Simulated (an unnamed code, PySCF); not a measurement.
Energy difference 6 R1 → P1, each structure at its B3LYP-D3(BJ)/def2-TZVP stationary point, reached from a drawn start (curvature not checked).
P1, F6H6 (SMILES F.F.F.F.F.F) (charge 0, multiplicity 1):
```xyz
12

F      2.4462    -0.0251     0.0000
H      1.9814     0.8252     0.0000
F      1.2448     2.1059     0.0000
H      0.2761     2.1284     0.0000
F     -1.2014     2.1309     0.0000
H     -1.7053     1.3033     0.0000
F     -2.4462     0.0251     0.0000
H     -1.9814    -0.8252     0.0000
F     -1.2448    -2.1059     0.0000
H     -0.2761    -2.1284     0.0000
F      1.2014    -2.1309     0.0000
H      1.7053    -1.3033     0.0000
```
R1, HF (SMILES F) (charge 0, multiplicity 1):
| atom | x (Å) | y (Å) | z (Å) |
|---|---|---|---|
| F | 0.0000 | 0.0000 | 0.4622 |
| H | 0.0000 | 0.0000 | -0.4622 |

P less R. No zero-point or thermal terms. One arrangement of each flexible species, with no search for the lowest. No counterpoise correction.

Frozen-core correlation throughout.

Run with the unnamed code; PySCF for the D3/D4 terms. No computed number here is a measurement.

PBE/def2-TZVPPD gives -221.8 kJ/mol for the reaction energy.

**Question.** Predict the shift from PBE, with its sign, for: PBE-D3(BJ)/def2-TZVPPD, r2SCAN/def2-TZVPPD, B3LYP/def2-TZVPPD, wB97M-V/def2-TZVPPD, B2PLYP/def2-TZVPPD, MP2/aug-cc-pVQZ, CCSD(T)/aug-cc-pVDZ.

**Answer.** PBE-D3(BJ)/def2-TZVPPD -8.4; r2SCAN/def2-TZVPPD -2.6; B3LYP/def2-TZVPPD 19.8; wB97M-V/def2-TZVPPD 19.4; B2PLYP/def2-TZVPPD 20.8; MP2/aug-cc-pVQZ 24.6; CCSD(T)/aug-cc-pVDZ 25.8 kJ/mol. 5 of 7 lie above PBE; the widest gap is to CCSD(T)/aug-cc-pVDZ.
